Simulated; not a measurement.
Mg4+, configuration [He] 2p6 (not the ground configuration). Method: scalar-relativistic Kohn-Sham, PBE, spin-polarised, spherical densities, finite nucleus; Fermi nuclear charge, rms radius 3.057 fm; computed with a radial shooting solver on a logarithmic mesh with Libxc functionals.

Normalised radial functions P(r) = r R(r), r in bohr:

r	1s
0.004593	0.3540
0.006225	0.4699
0.00837	0.6150
0.01134	0.8033
0.01525	1.0294
0.02067	1.3059
0.02779	1.6106
0.03736	1.9295
0.05063	2.2309
0.06808	2.4377
0.09226	2.4841
0.124	2.3041
0.1681	1.8770
0.226	1.3035
0.3039	0.7302
0.4118	0.2996
0.5537	0.0858
0.7504	0.0141
1.009	0.0012
1.367	0.0000
1.838	0.0000

1s: eigenvalue -1354.4 eV, 0 radial nodes, <r> = 0.130 bohr, 90 % of the charge inside 0.233 bohr.

Cost: the calculation behind this took 0.08 s of wall time on one thread (processor not recorded).
